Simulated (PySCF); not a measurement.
Delta-SCF ions had no search for a lower state. Excitations are Tamm–Dancoff values on a coarser integration grid. The basis has no diffuse functions, so Rydberg states are missing or too high.

Z-matrix (Å, degrees):
```
C
N 1 1.4158
H 2 1.0147 1 111.91
H 2 1.0147 3 109.46 1 124.53
B 1 1.6934 2 117.99 3 -34.87
H 5 1.1980 1 119.70 2 2.24
B 1 1.7038 2 117.44 3 -177.11
H 7 1.1965 1 119.58 2 -1.52
B 1 1.7134 2 119.61 3 110.50
H 9 1.1983 1 118.97 2 -1.56
B 1 1.7276 2 120.36 3 37.95
H 11 1.1977 1 118.98 2 0.59
B 1 1.7301 2 117.18 3 -106.27
H 13 1.1952 1 119.34 2 0.23
B 11 1.7485 12 126.32 1 140.42
H 15 1.1980 11 126.15 12 9.28
C 15 1.7227 16 119.07 11 -140.46
N 17 1.4157 15 120.14 16 0.93
H 18 1.0146 17 111.93 15 27.28
H 18 1.0146 19 109.44 17 124.61
B 17 1.6954 18 117.69 19 -45.45
H 21 1.1974 17 119.79 18 2.14
B 17 1.6985 18 117.64 19 172.38
H 23 1.1971 17 119.57 18 -1.77
B 17 1.7201 18 119.93 19 99.83
H 25 1.1980 17 118.90 18 -1.27
B 17 1.7322 18 117.18 19 -116.60
H 27 1.1951 17 119.27 18 -0.05
```
Charge 0, multiplicity 1.

Problem. What is the computed LUMO, S1–T1 gap (TDA), vertical ionisation energy (Delta-SCF), brightest of the four lowest singlets (TDA) and S1 excitation (TDA) (CAM-B3LYP-D3(BJ)/def2-SVP // PBE0-D3(BJ)/def2-SVP in PySCF)?

Solution. 
```yaml
LUMO: 1.17 eV
S1–T1 gap (TDA): 0.19 eV
vertical ionisation energy (Delta-SCF): 9.56 eV
brightest of the four lowest singlets (TDA): 7.19 eV
S1 excitation (TDA): 6.81 eV
```
